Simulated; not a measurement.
Species: Rn28+. Configuration: [Kr] 4d10 4f12. Calculated with a radial shooting solver on a logarithmic mesh with Libxc functionals: non-relativistic Kohn-Sham, r2SCAN, spin-polarised, spherical densities, point nucleus; open shells are filled with parallel spins first (spin-orbit coupling, left out, can overturn this in heavy ions); meta-GGA in the generalised Kohn-Sham scheme; relativity is left out, which matters for an element this heavy.

Radial electron density D(r) = 4 pi r^2 rho(r):

```
   r/bohr * D(r) (the largest magnitude, 157, reaches the edge; | marks zero)
 0.002461 |       *
  0.00282 |         *
 0.003205 |           *
 0.003672 |             *
 0.004173 |                *
 0.004743 |                   *
 0.005434 |                       *
 0.006176 |                          *
 0.007075 |                             *
 0.008042 |                                *
  0.00914 |                                   *
  0.01047 |                                     *
   0.0119 |                                      *
  0.01363 |                                      *
   0.0155 |                                     *
  0.01761 |                                    *
  0.02018 |                                   *
  0.02293 |                                   *
  0.02628 |                                    *
  0.02986 |                                      *
  0.03394 |                                          *
  0.03889 |                                               *
   0.0442 |                                                   *
  0.05023 |                                                      *
  0.05755 |                                                      *
  0.06541 |                                                    *
  0.07494 |                                                *
  0.08517 |                                              *
   0.0968 |                                             *
   0.1109 |                                                *
    0.126 |                                                   *
   0.1444 |                                                   *
   0.1641 |                                               *
   0.1865 |                                         *
   0.2137 |                                  *
   0.2429 |                              *
   0.2783 |                               *
   0.3163 |                                  *
   0.3595 |                                  *
   0.4118 |                             *
   0.4681 |                     *
   0.5363 |             *
   0.6095 |      *
   0.6927 |  *
   0.7936 |*
    0.902 *
    1.033 *
    1.175 *
    1.335 *
    1.529 *
```

D(r) has 4 maxima, at r = 0.0131, 0.0544, 0.138, 0.337 bohr, and minima at 0.0228, 0.0915, 0.251 bohr, inside which lie 1.93, 11.44, 30.99 electrons.

Timing: the calculation behind this needed 0.18 s (wall time) on one thread (processor not recorded).
